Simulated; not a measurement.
Final energies of [BH2]+ in kcal/mol relative to the state "singlet", each level at its own relaxed geometry (unnamed code in def2-TZVP; correlated levels with the program's default frozen cores; open shells unrestricted; singlets unrestricted at PBE, unrestricted at r2SCAN, unrestricted at B3LYP (VWN5), unrestricted at PBE0, unrestricted at CCSD(T)). A few starts can't show that the lowest structure is among them.

The multiplicity alone is fixed; the levels may sit in different spatial states of the open shells.

CCSD(T) started from a stationary point reached with PBE0/def2-TZVP, and so inherits that basin.

The structure taken as zero, at frozen-core CCSD(T)/def2-TZVP:

```xyz
3

B      0.0000     0.0000     0.0000
H     -1.1765    -0.0118     0.0346
H      1.1765     0.0117    -0.0346
```
Charge +1, spin multiplicity 1.

```tsv
state	ends at CCSD(T) as	PBE	r2SCAN	B3LYP (VWN5)	PBE0	CCSD(T)
triplet	bonds of the start, bent, 69°, with the ligands H···H only 1.47 Å apart (C2v)	85.8	82.5	92.6	88.1	96.1
singlet	bonds of the start, linear (D∞h)	0.0	0.0	0.0	0.0	0.0
```
